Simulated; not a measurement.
Input (SVWN5/def2-TZVPD):

Input:
```yaml
crystal:
  periodic: [false, false, false]
  atoms:
    - {symbol: C, position_ang: [-1.15705442, 0.06657306, -0.33124064]}
    - {symbol: F, position_ang: [-1.77104671, -0.89282461, -1.01327354]}
    - {symbol: F, position_ang: [-1.64448892, 0.17430921, 0.89059999]}
    - {symbol: C, position_ang: [0.31696653, 0.10632417, -0.49266213]}
    - {symbol: Cl, position_ang: [1.10543096, -1.31862199, 0.31483041]}
    - {symbol: Cl, position_ang: [0.96583694, 1.63616171, 0.13174369]}
    - {symbol: H, position_ang: [0.56879397, 0.03108005, -1.54428130]}
basis:
  gaussian:
    orbitals: def2-TZVPD
hamiltonian:
  xc: {name: SVWN5}
magnetization: {spin_polarized: true, initial_magnetization: 1}
output: {forces: true}
```

Output:

```
Functional definition: SVWN5
integrals: 0.24 GiB planned
1353 factors; their error is unknown
mean field: 1.78 GiB planned
mean field evaluation 1: about -32433.8855 eV, gradient 3.2e1 eV
mean field evaluation 2: about -32424.6893 eV, gradient 5.2e1 eV
mean field evaluation 4: about -32437.9888 eV, gradient 3.4e0 eV
mean field evaluation 8: about -32438.0161 eV, gradient 2.0e-1 eV
mean field evaluation 16: about -32437.9919 eV, gradient 4.8e-3 eV
mean field -32437.99189530 eV, -1192.0742148916 hartree, gradient 2.6e-5 eV, S^2 0.751609; 0 other end points of the search recorded, 0 dependent functions left out
the calculation of the forces begins
reference -32437.99196604 eV, -1192.0742174913 hartree; 33, 32 occupied and 222, 223 virtual orbitals, 1353 factors
Total energy: -32437.99196604 eV, -1192.0742174913 hartree
Atom 0 at    -1.157054     0.066573    -0.331241 Å, force     0.234414    -0.394730     0.248546 eV/Å
Atom 1 at    -1.771047    -0.892825    -1.013274 Å, force     0.241269     0.410479     0.269627 eV/Å
Atom 2 at    -1.644489     0.174309     0.890600 Å, force     0.203747    -0.011167    -0.513295 eV/Å
Atom 3 at     0.316967     0.106324    -0.492662 Å, force    -0.362690     0.220149     0.720894 eV/Å
Atom 4 at     1.105431    -1.318622     0.314830 Å, force    -0.192059     0.305239    -0.133670 eV/Å
Atom 5 at     0.965837     1.636162     0.131744 Å, force    -0.238742    -0.479904    -0.133477 eV/Å
Atom 6 at     0.568794     0.031080    -1.544281 Å, force     0.114061    -0.050066    -0.458624 eV/Å
Dipole moment:     0.014884     0.064080    -0.250682 e Å
```
